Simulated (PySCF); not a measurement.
A series of substituents X on one scaffold: cyclopropyl-X. Isolated molecules, 0 K electronic values unless said otherwise. One relaxed conformer stands for each flexible species; it need not be the lowest. Strings in code marks are SMILES.

The brightest of the four lowest singlets (TDA) from two functionals at the same geometries (B3LYP-D3(BJ)/def2-TZVP), both in PySCF: PBE-D3(BJ)/def2-TZVP and M06-2X/def2-TZVP. Excitations are Tamm–Dancoff values on a coarser integration grid. The basis has no diffuse functions, so Rydberg states are missing or too high.

```csv
species,M06-2X/def2-TZVP (eV)
X = vinyl,7.31
X = methylamino (`CNC1CC1` (C–N–C–C torsion 157°)),7.73
X = thioformyl,5.71
X = AlH2 (`[CH]1([AlH2])CC1`),6.37
```

Q: What does PBE-D3(BJ)/def2-TZVP give for each?

A: 
- X = vinyl: 6.72
- X = methylamino (`CNC1CC1` (C–N–C–C torsion 157°)): 6.58
- X = thioformyl: 5.38
- X = AlH2 (`[CH]1([AlH2])CC1`): 5.45
Over these rows, drawn at random from the members with no instability flagged (it was tested for open shells, ions and some series alone), PBE minus M06-2X: mean -0.75 eV, from -1.15 eV to -0.33 eV.
